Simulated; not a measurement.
Reactions of `FC[SiH]([SiH3])S`.

Isolated molecules relaxed with PBE0-D4/def2-TZVP; ΔE leaves out vibrations. CCSD(T)/CBS is the MP2 limit (def2-TZVPP, def2-QZVPP) plus CCSD(T) − MP2 in def2-TZVPP, frozen cores. This one scheme is used for every species. DFT in def2-TZVPP. B3LYP here is the variant with VWN-RPA as its local correlation; programs differ in this. For As, Ga, Ge, Mg outer-core shells are correlated without core-valence functions, which leaves a few kJ/mol of doubt a bond. Scalar relativity is left out up to krypton. Each species was taken in one conformer, which may not be the lowest.

```json
{"reaction": "`FC[SiH]([SiH3])S` + `[OH][Ga]([OH])[SH]` → `[OH][Ga]([SH])[O][SiH3]` + `FC[SiH2]S`", "B3LYP-D4 (kJ/mol)": "-100", "CCSD/CBS(def2) (kJ/mol)": "-104"}
{"reaction": "`FC[SiH]([SiH3])S` + `[CH3][Mg][OH]` → `[CH3][Mg][O][SiH3]` + `FC[SiH2]S`", "B3LYP-D4 (kJ/mol)": "-121", "CCSD/CBS(def2) (kJ/mol)": "-129"}
{"reaction": "`FC[SiH]([SiH3])S` + `[SiH3][AsH2]` → `[SiH3][SiH](S)[AsH2]` + `FC[SiH3]`", "B3LYP-D4 (kJ/mol)": "-7", "CCSD/CBS(def2) (kJ/mol)": "-6"}
{"reaction": "`FC[SiH]([SiH3])S` + `CBC[SiH2]O` → `O[SiH2][SiH]([SiH3])S` + `CBCCF`", "B3LYP-D4 (kJ/mol)": "25", "CCSD/CBS(def2) (kJ/mol)": "27"}
{"reaction": "`FC[SiH]([SiH3])S` + `BN` → `BN[SiH]([SiH3])S` + fluoromethane", "B3LYP-D4 (kJ/mol)": "-67", "CCSD/CBS(def2) (kJ/mol)": "-71"}
{"reaction": "`FC[SiH]([SiH3])S` + `[NH2][GaH][OH]` → `O[SiH]([SiH3])S` + `[NH2][GaH][CH2]F`", "B3LYP-D4 (kJ/mol)": "-25", "CCSD/CBS(def2) (kJ/mol)": "-25"}
{"reaction": "`FC[SiH]([SiH3])S` + `[CH3][GeH2][F]` → `[SiH3][SiH2]S` + `[CH3][GeH]([F])[CH2]F`", "B3LYP-D4 (kJ/mol)": "6", "CCSD/CBS(def2) (kJ/mol)": "4"}
{"reaction": "`FC[SiH]([SiH3])S` + `C1CS[SiH2]1` → `FC[SiH2]S` + `[SiH3][SiH]1CCS1`", "B3LYP-D4 (kJ/mol)": "-4", "CCSD/CBS(def2) (kJ/mol)": "-4"}
{"reaction": "`FC[SiH]([SiH3])S` + `C=C1CC1F` → `C=C1CC1(F)[SiH3]` + `FC[SiH2]S`", "B3LYP-D4 (kJ/mol)": "5", "CCSD/CBS(def2) (kJ/mol)": "4"}
{"reaction": "`FC[SiH]([SiH3])S` + `FC[SiH3]` → `FC[SiH]([SiH3])[SiH3]` + `FCS`", "B3LYP-D4 (kJ/mol)": "68", "CCSD/CBS(def2) (kJ/mol)": "73"}
```

(1) Give the CCSD(T)/CBS values in the same order. (Best estimate.)

Largest T1 diagnostic: 0.014, for `[OH][Ga]([OH])[SH]`.

Answers

(1) Computed: -101, -126, -7, 27, -71, -23, 4, -4, 3, 71 kJ/mol.

Wall times of runs on species here (5 to 14 atoms): PBE0-D4/def2-TZVPP single point (27 runs), 0.55 to 6 s each on 2 to 4 threads, plus one NVIDIA H100 GPU for one of the runs; CCSD(T)/def2-QZVPP single point (3 runs), 16 to 28 s each on 2 threads, plus one NVIDIA H100 GPU for one of the runs; PBE0-D4/def2-TZVP relaxation (27 runs), 3.3 s to 2.4 min each on 2 to 4 threads, plus one NVIDIA H100 GPU for one of the runs; PBE0-D4/def2-TZVP vibrational analysis (17 runs), 7.5 s to 4.7 min each on 2 to 4 threads. They ran on various AMD EPYC, Arm Neoverse and Intel Xeon processors (where recorded). Some hosts and some GPUs were shared with other jobs. The program was a development build.
